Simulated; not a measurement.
Nudged elastic band run: AlBF2H4O

Input:

```yaml
crystal:
  periodic: [false, false, false]
  atoms:
    - { symbol: B, position_ang: [0.117749, -0.274451, 0.202064] }
    - { symbol: H, position_ang: [-0.566239, 0.52947, 0.765075] }
    - { symbol: F, position_ang: [1.323617, 0.096877, -0.25348] }
    - { symbol: F, position_ang: [-0.686473, -0.845813, -1.044159] }
    - { symbol: O, position_ang: [0.169672, -1.626097, 0.918567] }
    - { symbol: Al, position_ang: [-0.820182, -2.56203, -0.413498] }
    - { symbol: H, position_ang: [0.056305, -3.547609, -1.275398] }
    - { symbol: H, position_ang: [-2.268601, -2.864769, 0.147145] }
    - { symbol: H, position_ang: [-0.164548, -1.576178, 1.826382] }
basis:
  gaussian: { orbitals: "6-31G*" }
hamiltonian:
  xc: b3lyp
neb:
  order_check: false
  images: 9
  f_tol: 0.05
  max_iterations: 60
  final_atoms:
    - { symbol: B, position_ang: [0.03317572, -0.4291203, -0.6362692] }
    - { symbol: H, position_ang: [0.03059778, 0.1922999, 2.70602318] }
    - { symbol: F, position_ang: [1.02111899, 0.05672918, -1.38539402] }
    - { symbol: F, position_ang: [-0.51381175, 0.4000997, 0.25567465] }
    - { symbol: O, position_ang: [-0.39165826, -1.68553212, -0.76957626] }
    - { symbol: Al, position_ang: [-0.93069826, -3.30265769, -0.87294544] }
    - { symbol: H, position_ang: [-0.22343789, -4.3573981, 0.06584385] }
    - { symbol: H, position_ang: [-2.09135188, -3.60528494, -1.90158193] }
    - { symbol: H, position_ang: [0.22736555, 0.06026438, 3.41092317] }
  initial_path:
    images:
      - { positions_ang: [[0.117749, -0.274451, 0.202064], [-0.566239, 0.52947, 0.765075], [1.323617, 0.096877, -0.25348], [-0.686473, -0.845813, -1.044159], [0.169672, -1.626097, 0.918567], [-0.820182, -2.56203, -0.413498], [0.056305, -3.547609, -1.275398], [-2.268601, -2.864769, 0.147145], [-0.164548, -1.576178, 1.826382]] }
      - { positions_ang: [[0.08822695, -0.21770646, 0.17424511], [-0.46570882, 0.4130958, 0.9323329], [1.28431894, 0.0896074, -0.31684381], [-0.78076649, -0.67447506, -0.95980441], [0.14902694, -1.62693473, 0.84267667], [-0.79630743, -2.64741644, -0.39429679], [0.06170358, -3.70230891, -1.12583585], [-2.24631787, -2.86130635, -0.0539208], [-0.13287579, -1.44315526, 1.77414497]] }
      - { positions_ang: [[0.0587049, -0.16096192, 0.14642623], [-0.36517864, 0.29672161, 1.0995908], [1.24502089, 0.08233779, -0.38020763], [-0.87505999, -0.50313712, -0.87544981], [0.12838187, -1.62777246, 0.76678634], [-0.77243286, -2.73280287, -0.37509558], [0.06710216, -3.85700883, -0.97627371], [-2.22403475, -2.8578437, -0.2549866], [-0.10120359, -1.31013251, 1.72190795]] }
      - { positions_ang: [[0.02918286, -0.10421738, 0.11860734], [-0.26464846, 0.18034741, 1.2668487], [1.20572283, 0.07506819, -0.44357144], [-0.96935348, -0.33179917, -0.79109522], [0.10773681, -1.62861019, 0.69089602], [-0.7485583, -2.81818931, -0.35589437], [0.07250074, -4.01170874, -0.82671156], [-2.20175162, -2.85438105, -0.4560524], [-0.06953138, -1.17710977, 1.66967092]] }
      - { positions_ang: [[-0.00033919, -0.04747284, 0.09078845], [-0.16411828, 0.06397322, 1.4341066], [1.16642478, 0.06779859, -0.50693525], [-1.06364697, -0.16046123, -0.70674062], [0.08709174, -1.62944792, 0.61500569], [-0.72468373, -2.90357574, -0.33669316], [0.07789932, -4.16640865, -0.67714941], [-2.1794685, -2.8509184, -0.6571182], [-0.03785918, -1.04408703, 1.6174339]] }
      - { positions_ang: [[-0.02986124, 0.0092717, 0.06296957], [-0.06358809, -0.05240098, 1.6013645], [1.12712672, 0.06052898, -0.57029907], [-1.15794047, 0.01087671, -0.62238603], [0.06644668, -1.63028565, 0.53911536], [-0.70080916, -2.98896218, -0.31749195], [0.0832979, -4.32110857, -0.52758726], [-2.15718537, -2.84745574, -0.858184], [-0.00618697, -0.91106428, 1.56519687]] }
      - { positions_ang: [[-0.01725385, -0.0784067, -0.07687819], [-0.04475092, -0.0034608, 1.82229624], [1.10592517, 0.05976902, -0.73331806], [-1.02911472, 0.08872131, -0.44677389], [-0.02517431, -1.64133494, 0.27737703], [-0.74678698, -3.05170128, -0.42858265], [0.02195074, -4.32836647, -0.40890104], [-2.14401867, -2.99902158, -1.06686358], [0.04052353, -0.71679855, 1.93434213]] }
      - { positions_ang: [[-0.00464646, -0.1660851, -0.21672594], [-0.02591375, 0.04547937, 2.04322798], [1.08472363, 0.05900906, -0.89633705], [-0.90028898, 0.16656591, -0.27116176], [-0.1167953, -1.65238424, 0.01563871], [-0.7927648, -3.11444038, -0.53967334], [-0.03939641, -4.33562438, -0.29021482], [-2.13085197, -3.15058742, -1.27554317], [0.08723404, -0.52253282, 2.30348739]] }
      - { positions_ang: [[0.00796093, -0.2537635, -0.35657369], [-0.00707657, 0.09441955, 2.26415971], [1.06352208, 0.0582491, -1.05935604], [-0.77146324, 0.2444105, -0.09554962], [-0.20841628, -1.66343353, -0.24609961], [-0.83874262, -3.17717948, -0.65076404], [-0.10074357, -4.34288229, -0.1715286], [-2.11768528, -3.30215326, -1.48422276], [0.13394454, -0.32826709, 2.67263265]] }
      - { positions_ang: [[0.02056833, -0.3414419, -0.49642144], [0.0117606, 0.14335972, 2.48509145], [1.04232054, 0.05748914, -1.22237503], [-0.64263749, 0.3222551, 0.08006251], [-0.30003727, -1.67448282, -0.50783794], [-0.88472044, -3.23991859, -0.76185474], [-0.16209073, -4.35014019, -0.05284237], [-2.10451858, -3.4537191, -1.69290234], [0.18065505, -0.13400135, 3.04177791]] }
      - { positions_ang: [[0.03317572, -0.4291203, -0.6362692], [0.03059778, 0.1922999, 2.70602318], [1.02111899, 0.05672918, -1.38539402], [-0.51381175, 0.4000997, 0.25567465], [-0.39165826, -1.68553212, -0.76957626], [-0.93069826, -3.30265769, -0.87294544], [-0.22343789, -4.3573981, 0.06584385], [-2.09135188, -3.60528494, -1.90158193], [0.22736555, 0.06026438, 3.41092317]] }
```

Launched with:

```bash
$ dft run input.yaml --threads 2 --pin off --max-ram 3072MiB --backend cpu --events-out ev --progress --plain --runs-dir out
```

Output, in part (warnings, iteration lines, the closing report on the highest movable image, with atoms numbered from 0):

```
NEB end point (image 0): max|allowed force component| = 2.666e-2 eV/Å (the criterion of neb.relax_end_points is 1.000e-2)
NEB end point (image 10): max|allowed force component| = 2.913e-2 eV/Å (the criterion of neb.relax_end_points is 1.000e-2)
NEB iter   1: max|band force component| = 5.242e1 eV/Å  barrier→ = 9.1043 eV  barrier← = 9.1692 eV  Δτ_max = 0.2000 Å  (278 SCF iters)
NEB iter   2: max|band force component| = 8.746e0 eV/Å  barrier→ = 2.8725 eV  barrier← = 2.9375 eV  Δτ_max = 0.2000 Å  (264 SCF iters)
NEB iter   3: max|band force component| = 5.904e0 eV/Å  barrier→ = 2.4420 eV  barrier← = 2.5070 eV  Δτ_max = 0.2000 Å  (258 SCF iters)
NEB iter   4: max|band force component| = 8.136e0 eV/Å  barrier→ = 2.2575 eV  barrier← = 2.3224 eV  Δτ_max = 0.1016 Å  (265 SCF iters)
NEB iter   5: max|band force component| = 2.112e0 eV/Å  barrier→ = 1.8406 eV  barrier← = 1.9056 eV  Δτ_max = 0.1985 Å  (243 SCF iters)
NEB iter   6: max|band force component| = 1.257e0 eV/Å  barrier→ = 2.2780 eV  barrier← = 2.3430 eV  Δτ_max = 0.1975 Å  (247 SCF iters)
NEB iter   7: max|band force component| = 1.453e0 eV/Å  barrier→ = 2.2489 eV  barrier← = 2.3138 eV  Δτ_max = 0.0994 Å  (243 SCF iters)
NEB iter   8: max|band force component| = 1.062e0 eV/Å  barrier→ = 2.0080 eV  barrier← = 2.0730 eV  Δτ_max = 0.1002 Å  (236 SCF iters)
NEB iter   9: max|band force component| = 1.628e0 eV/Å  barrier→ = 1.8406 eV  barrier← = 1.9056 eV  Δτ_max = 0.0502 Å  (243 SCF iters)
NEB iter  10: max|band force component| = 7.233e-1 eV/Å  barrier→ = 1.8372 eV  barrier← = 1.9021 eV  Δτ_max = 0.1000 Å  (229 SCF iters)
NEB iter  11: max|band force component| = 4.633e0 eV/Å  barrier→ = 1.8777 eV  barrier← = 1.9427 eV  Δτ_max = 0.0500 Å  (241 SCF iters)
NEB iter  12: max|band force component| = 2.217e0 eV/Å  barrier→ = 1.8683 eV  barrier← = 1.9332 eV  Δτ_max = 0.1012 Å  (228 SCF iters)
NEB iter  13: max|band force component| = 1.885e0 eV/Å  barrier→ = 1.8546 eV  barrier← = 1.9196 eV  Δτ_max = 0.0504 Å  (237 SCF iters)
NEB iter  14: max|band force component| = 6.363e-1 eV/Å  barrier→ = 1.8039 eV  barrier← = 1.8689 eV  Δτ_max = 0.1011 Å  (232 SCF iters)
NEB iter  15: max|band force component| = 7.743e-1 eV/Å  barrier→ = 1.6526 eV  barrier← = 1.7176 eV  Δτ_max = 0.0999 Å  (240 SCF iters)
NEB iter  16: max|band force component| = 1.343e0 eV/Å  barrier→ = 1.5622 eV  barrier← = 1.6272 eV  Δτ_max = 0.0503 Å  (230 SCF iters)
NEB iter  17: max|band force component| = 6.605e-1 eV/Å  barrier→ = 1.5289 eV  barrier← = 1.5939 eV  CI = image 5  Δτ_max = 0.1001 Å  (231 SCF iters)
NEB iter  18: max|band force component| = 1.346e0 eV/Å  barrier→ = 1.6436 eV  barrier← = 1.7086 eV  CI = image 5  Δτ_max = 0.1001 Å  (238 SCF iters)
NEB iter  19: max|band force component| = 1.640e0 eV/Å  barrier→ = 1.6951 eV  barrier← = 1.7601 eV  CI = image 5  Δτ_max = 0.1000 Å  (230 SCF iters)
NEB iter  20: max|band force component| = 1.715e0 eV/Å  barrier→ = 1.7048 eV  barrier← = 1.7698 eV  CI = image 5  Δτ_max = 0.1026 Å  (234 SCF iters)
NEB iter  21: max|band force component| = 1.668e0 eV/Å  barrier→ = 1.6765 eV  barrier← = 1.7414 eV  CI = image 5  Δτ_max = 0.1004 Å  (237 SCF iters)
NEB iter  22: max|band force component| = 1.540e0 eV/Å  barrier→ = 1.6681 eV  barrier← = 1.7331 eV  CI = image 5  Δτ_max = 0.2000 Å  (238 SCF iters)
NEB iter  23: max|band force component| = 1.847e0 eV/Å  barrier→ = 1.6580 eV  barrier← = 1.7230 eV  CI = image 5  Δτ_max = 0.1012 Å  (238 SCF iters)
NEB iter  24: max|band force component| = 1.937e0 eV/Å  barrier→ = 1.6619 eV  barrier← = 1.7269 eV  CI = image 5  Δτ_max = 0.2000 Å  (239 SCF iters)
NEB iter  25: max|band force component| = 2.093e0 eV/Å  barrier→ = 1.8086 eV  barrier← = 1.8736 eV  CI = image 5  Δτ_max = 0.2000 Å  (243 SCF iters)
NEB iter  26: max|band force component| = 2.074e0 eV/Å  barrier→ = 2.3253 eV  barrier← = 2.3903 eV  CI = image 5  Δτ_max = 0.1976 Å  (244 SCF iters)
NEB iter  27: max|band force component| = 2.158e0 eV/Å  barrier→ = 2.3732 eV  barrier← = 2.4382 eV  CI = image 5  Δτ_max = 0.1003 Å  (252 SCF iters)
NEB iter  28: max|band force component| = 9.320e-1 eV/Å  barrier→ = 2.3015 eV  barrier← = 2.3664 eV  CI = image 5  Δτ_max = 0.2000 Å  (233 SCF iters)
NEB iter  29: max|band force component| = 2.947e0 eV/Å  barrier→ = 2.1589 eV  barrier← = 2.2238 eV  CI = image 5  Δτ_max = 0.1010 Å  (248 SCF iters)
NEB iter  30: max|band force component| = 7.779e-1 eV/Å  barrier→ = 2.0780 eV  barrier← = 2.1429 eV  CI = image 5  Δτ_max = 0.1991 Å  (232 SCF iters)
NEB iter  31: max|band force component| = 7.660e-1 eV/Å  barrier→ = 1.9902 eV  barrier← = 2.0552 eV  CI = image 5  Δτ_max = 0.1571 Å  (233 SCF iters)
NEB iter  32: max|band force component| = 4.184e-1 eV/Å  barrier→ = 1.9682 eV  barrier← = 2.0332 eV  CI = image 5  Δτ_max = 0.1637 Å  (224 SCF iters)
NEB iter  33: max|band force component| = 2.621e-1 eV/Å  barrier→ = 1.9558 eV  barrier← = 2.0208 eV  CI = image 5  Δτ_max = 0.1196 Å  (234 SCF iters)
NEB iter  34: max|band force component| = 1.521e-1 eV/Å  barrier→ = 1.9551 eV  barrier← = 2.0201 eV  CI = image 5  Δτ_max = 0.1733 Å  (235 SCF iters)
NEB iter  35: max|band force component| = 2.478e-1 eV/Å  barrier→ = 1.9549 eV  barrier← = 2.0199 eV  CI = image 5  Δτ_max = 0.0877 Å  (231 SCF iters)
NEB iter  36: max|band force component| = 1.040e0 eV/Å  barrier→ = 1.9548 eV  barrier← = 2.0198 eV  CI = image 5  Δτ_max = 0.0445 Å  (219 SCF iters)
NEB iter  37: max|band force component| = 5.241e-1 eV/Å  barrier→ = 1.9548 eV  barrier← = 2.0197 eV  CI = image 5  Δτ_max = 0.0891 Å  (230 SCF iters)
NEB iter  38: max|band force component| = 7.002e-1 eV/Å  barrier→ = 1.9548 eV  barrier← = 2.0197 eV  CI = image 5  Δτ_max = 0.0442 Å  (227 SCF iters)
NEB iter  39: max|band force component| = 8.799e-2 eV/Å  barrier→ = 1.9547 eV  barrier← = 2.0197 eV  CI = image 5  Δτ_max = 0.0888 Å  (207 SCF iters)
NEB iter  40: max|band force component| = 1.485e-1 eV/Å  barrier→ = 1.9547 eV  barrier← = 2.0197 eV  CI = image 5  Δτ_max = 0.0441 Å  (201 SCF iters)
NEB iter  41: max|band force component| = 4.795e-2 eV/Å  barrier→ = 1.9547 eV  barrier← = 2.0197 eV  CI = image 5  Δτ_max = 0.0000 Å  (434 SCF iters)
Total energy: -14822.41153336 eV, -544.7135768595 hartree
Atom 0 at     0.191849    -0.500002     0.181082 Å, force    -0.000456     0.000531    -0.001199 eV/Å
Atom 1 at    -0.599955     0.161312     1.104832 Å, force     0.000080     0.000058    -0.000008 eV/Å
Atom 2 at     1.232392     0.263724    -0.135006 Å, force     0.000126    -0.000076     0.000289 eV/Å
Atom 3 at    -0.695697    -0.798617    -0.954433 Å, force     0.000153     0.000630     0.000181 eV/Å
Atom 4 at     0.296283    -1.767737     0.866153 Å, force    -0.000248    -0.000608     0.000000 eV/Å
Atom 5 at    -0.725883    -2.702206    -0.347000 Å, force     0.000476    -0.000192     0.000587 eV/Å
Atom 6 at     0.072815    -3.567167    -1.396658 Å, force    -0.000082    -0.000010     0.000045 eV/Å
Atom 7 at    -2.204839    -2.975106     0.141517 Å, force    -0.000030    -0.000040    -0.000002 eV/Å
Atom 8 at    -0.405667    -0.784802     1.412211 Å, force    -0.000021    -0.000293     0.000107 eV/Å
Dipole moment:    -0.246536     0.076736     0.169922 e Å
```

The forces met the threshold. The profile has 4 maxima (images 1, 3, 5, 8) with wells between them (images 2, 4, 7): this band takes more than one step, which may be the mechanism or a detour left from its start path. A structure lower than the first end lies on the path between it and the top, so the climb from that side starts below the end, which may itself be a saddle point or a shallow side well. Neighbouring images differ by up to 1.9 eV, so the band resolves the path poorly. A vibrational analysis at the climbing image gives one clearly imaginary mode, 1587i cm⁻¹: a first-order saddle point. The orbitals stay closed-shell, which can raise the energy where a bond breaks towards radicals; this wasn't checked here.

Final band (atoms are numbered from 1 in the order of the input):

```
image  path coordinate (Å)  energy (kJ/mol)  B1–H2 (Å)  F4–Al6 (Å)  O5–H9 (Å)
    0                 0.00              0.0       1.20        1.83       0.97
    1                 0.94              3.1       1.19        1.84       0.97
    2                 1.87             -1.4       1.19        1.83       0.97
    3                 2.81              6.9       1.20        1.84       0.97
    4                 3.74              5.2       1.20        1.84       0.97
    5                 4.68            188.6       1.38        2.00       1.33
    6                 6.43              8.0       2.78        2.92       2.65
    7                 8.19             -4.7       2.99        3.85       3.76
    8                 9.95             -1.2       3.06        3.47       4.08
    9                11.71             -3.4       3.27        3.55       4.24
   10                13.47             -6.3       3.40        3.89       4.57
```

The run took 9.8 min on 2 threads of Arm Neoverse V2, on a shared host, peak memory 0.17 GiB.
